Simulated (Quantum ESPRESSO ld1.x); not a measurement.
Results of a calculation; reference values are marked as such.
Input file for ld1.x (Quantum ESPRESSO 7.5):

```
 &input
    zed=72.0,
    iswitch=1,
    rel=0,
    dft='PZ',
    config='[Xe] 4f14 5d1 6s2',
    relpert=.true.,
    verbosity='high',
    prefix='ld1',
    max_out_wfc=37,
    file_charge='ld1.rho',
 /
```

Output (excerpt):

```
     Program LD1 v.7.5 starts

     --------------------------- All-electron run ----------------------------

     atomic number is 72.00
     dft =PZ   lsd =0 sic =0 latt =0  beta=0.20 tr2=1.0E-14
     Exchange-correlation= PZ
                           (   1   1   0   0   0   0   0)
     mesh =1987 r(mesh) = 100.61827 a.u. xmin = -7.00 dx = 0.00800
     1 Ry =  13.60569312 eV, c = 137.03599908

     n l     nl                  e(Ry)          e(Ha)          e(eV)
     1 0     1S 1( 2.00)   -4422.027535783   -2211.013767891 -60164.7496333
                  -E_vel      1753.8124       876.9062     23861.8331
                  -E_Dar     -1403.8855      -701.9427    -19100.8351
     2 0     2S 1( 2.00)    -722.740677875    -361.370338938  -9833.3878707
                  -E_vel       246.6952       123.3476      3356.4586
                  -E_Dar      -153.5777       -76.7888     -2089.5309
     2 1     2P 1( 6.00)    -692.101691900    -346.050845950  -9416.5232299
                  -E_vel        41.3883        20.6941       563.1162
                  -E_Dar         0.4795         0.2398         6.5240
                  -E_S-O       -24.2701       -12.1350      -330.2113
     3 0     3S 1( 2.00)    -163.768517590     -81.884258795  -2228.1841935
                  -E_vel        57.1248        28.5624       777.2231
                  -E_Dar       -33.5370       -16.7685      -456.2946
     3 1     3P 1( 6.00)    -149.628368595     -74.814184297  -2035.7976656
                  -E_vel        11.8651         5.9325       161.4328
                  -E_Dar         0.1022         0.0511         1.3908
                  -E_S-O        -5.1301        -2.5651       -69.7989
     4 0     4S 1( 2.00)     -32.490646464     -16.245323232   -442.0577652
                  -E_vel        13.9114         6.9557       189.2745
                  -E_Dar        -8.0142        -4.0071      -109.0385
     4 1     4P 1( 6.00)     -26.665961038     -13.332980519   -362.8088827
                  -E_vel         2.8991         1.4495        39.4441
                  -E_Dar         0.0231         0.0115         0.3138
                  -E_S-O        -1.1531        -0.5765       -15.6885
     3 2     3D 1(10.00)    -123.186992328     -61.593496164  -1676.0444144
                  -E_vel         3.4246         1.7123        46.5935
                  -E_Dar         0.0676         0.0338         0.9200
                  -E_S-O        -0.8078        -0.4039       -10.9912
     5 0     5S 1( 2.00)      -4.811735551      -2.405867775    -65.4669973
                  -E_vel         2.2873         1.1436        31.1198
                  -E_Dar        -1.3110        -0.6555       -17.8376
     5 1     5P 1( 6.00)      -3.193100273      -1.596550136    -43.4443424
                  -E_vel         0.3964         0.1982         5.3939
                  -E_Dar         0.0030         0.0015         0.0413
                  -E_S-O        -0.1545        -0.0773        -2.1025
     4 2     4D 1(10.00)     -16.077189171      -8.038594586   -218.7413021
                  -E_vel         0.8246         0.4123        11.2189
                  -E_Dar         0.0129         0.0064         0.1754
                  -E_S-O        -0.1541        -0.0770        -2.0966
     4 3     4F 1(14.00)      -2.465933794      -1.232966897    -33.5507385
                  -E_vel         0.1437         0.0719         1.9558
                  -E_Dar         0.0046         0.0023         0.0625
                  -E_S-O        -0.0199        -0.0099        -0.2702
     5 2     5D 1( 1.00)      -0.907944559      -0.453972279    -12.3532150
                  -E_vel         0.0508         0.0254         0.6912
                  -E_Dar         0.0007         0.0004         0.0101
                  -E_S-O        -0.0091        -0.0046        -0.1239
     6 0     6S 1( 2.00)      -0.818153862      -0.409076931    -11.1315504
                  -E_vel         0.2765         0.1382         3.7620
                  -E_Dar        -0.1583        -0.0792        -2.1544

     relativistic eigenvalues in first order perturbation theory

     n l j   nl                  e(Ry)          e(Ha)          e(eV)
     1 0 0.5 1S 1          -4771.954433257   -2385.977216629 -64925.7476158
     2 0 0.5 2S 1           -815.858149674    -407.929074837 -11100.3156164
     2 1 0.5 2P 1           -782.509643860    -391.254821930 -10646.5860801
     2 1 1.5 2P 1           -709.699392157    -354.849696079  -9655.9521393
     3 0 0.5 3S 1           -187.356324268     -93.678162134  -2549.1126526
     3 1 0.5 3P 1           -171.855936097     -85.927968049  -2338.2191279
     3 1 1.5 3P 1           -156.465555988     -78.232777994  -2128.8223391
     4 0 0.5 4S 1            -38.387886191     -19.193943095   -522.2937992
     4 1 0.5 4P 1            -31.894277817     -15.947138908   -433.9437564
     4 1 1.5 4P 1            -28.435033116     -14.217516558   -386.8783345
     3 2 1.5 3D 1           -129.102692125     -64.551346062  -1756.5316104
     3 2 2.5 3D 1           -125.063485777     -62.531742889  -1701.5754084
     5 0 0.5 5S 1             -5.787961979      -2.893980990    -78.7492345
     5 1 0.5 5P 1             -3.901643365      -1.950821683    -53.0845623
     5 1 1.5 5P 1             -3.438054515      -1.719027257    -46.7771147
     4 2 1.5 4D 1            -17.376956661      -8.688478330   -236.4255397
     4 2 2.5 4D 1            -16.606458177      -8.303229089   -225.9423738
     4 3 2.5 4F 1             -2.693716211      -1.346858106    -36.6498761
     4 3 3.5 4F 1             -2.554689995      -1.277344998    -34.7583281
     5 2 1.5 5D 1             -0.986805921      -0.493402961    -13.4261785
     5 2 2.5 5D 1             -0.941277102      -0.470638551    -12.8067274
     6 0 0.5 6S 1             -0.936306137      -0.468153068    -12.7390940

     final scf error:  6.8E-15 reached in  23 iterations

     Etot =  -28634.350923 Ry,  -14317.175461 Ha, -389590.191434 eV

     Ekin =   28623.669682 Ry,   14311.834841 Ha,  389444.865741 eV
     Encl =  -68157.629574 Ry,  -34078.814787 Ha, -927331.791972 eV
     Eh   =   11469.998491 Ry,    5734.999246 Ha,  156057.279591 eV
     Exc  =    -570.389522 Ry,    -285.194761 Ha,   -7760.544795 eV
```

Run on one thread of a shared host, so times are rough (Intel(R) Xeon(R) Processor @ 2.60GHz): 0.55 s of CPU time, 0.62 s wall, 23 iterations on 1987 mesh points.
